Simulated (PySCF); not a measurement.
These are B3LYP-D3(BJ)/def2-TZVP (PySCF 2.14.0) values and carry that method's errors. Gas-phase values, no solvent. One relaxed conformer stands for a flexible species; it need not be the lowest. B3LYP has the VWN-RPA correlation part, as in Gaussian. Delta-SCF ions had no search for a lower state. Excitations are Tamm–Dancoff values on a coarser integration grid. The basis has no diffuse functions, so Rydberg states are missing or too high.

Reference species (SMILES): `C(BN)N` (neutral, multiplicity 1).

```json
{
  "T1 excitation (TDA)": "5.29 eV",
  "vertical ionisation energy (Delta-SCF)": "8.99 eV"
}
```

Changed species: `BNCN`.

**Question.** Give the shifts of the T1 excitation (TDA) and vertical ionisation energy (Delta-SCF).

**Answer.** the T1 excitation (TDA) rises by 0.25 eV, to 5.54 eV; the vertical ionisation energy (Delta-SCF) rises by 0.64 eV, to 9.63 eV.
